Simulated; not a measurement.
One change: `CB1CN1[SiH3]` becomes `CB1CN1`.

PBE0-D4/def2-TZVP geometries, multiplicity 1.

```tsv
property	`CB1CN1[SiH3]`
LUMO energy (PBE0/def2-TZVPP) / eV	0.35
HOMO energy (PBE0/def2-TZVPP) / eV	-7.56
LUMO energy (B3LYP/def2-TZVPP) / eV	0.14
HOMO energy (B3LYP/def2-TZVPP) / eV	-7.34
HOMO energy (ωB97M-V/def2-TZVPP) / eV	-9.83
HOMO–LUMO gap (PBE0/def2-TZVPP) / eV	7.91
```

Task: Give the same properties after the change, and the shifts. (An estimate is asked.)

Result: The calculation gave: 
```
                             property  `CB1CN1`  shift
   LUMO energy (PBE0/def2-TZVPP) / eV      0.95   0.60
   HOMO energy (PBE0/def2-TZVPP) / eV     -7.39   0.17
  LUMO energy (B3LYP/def2-TZVPP) / eV      0.71   0.57
  HOMO energy (B3LYP/def2-TZVPP) / eV     -7.17   0.17
HOMO energy (ωB97M-V/def2-TZVPP) / eV     -9.73   0.10
 HOMO–LUMO gap (PBE0/def2-TZVPP) / eV      8.35   0.44
```

With PBE0 the HOMO rises by 0.17 eV and the LUMO rises by 0.60 eV, so the gap widens by about 0.43 eV. PBE moves the HOMO by 0.22 eV and ωB97M-V by 0.10 eV.

B3LYP here is the variant with VWN-RPA as its local correlation; programs differ in this.

Positive LUMOs are unbound, so they and the gaps depend on the basis.

Wall times of runs on species here (10 to 13 atoms): PBE0-D4/def2-TZVPP single point (2 runs), 2.4 to 2.8 s each on 2 to 4 threads; PBE0-D4/def2-TZVP vibrational analysis, 2 min on 2 threads. They ran on Arm Neoverse V1 or Intel Xeon at 2.6 GHz. The hosts were shared with other jobs. The program was a development build.
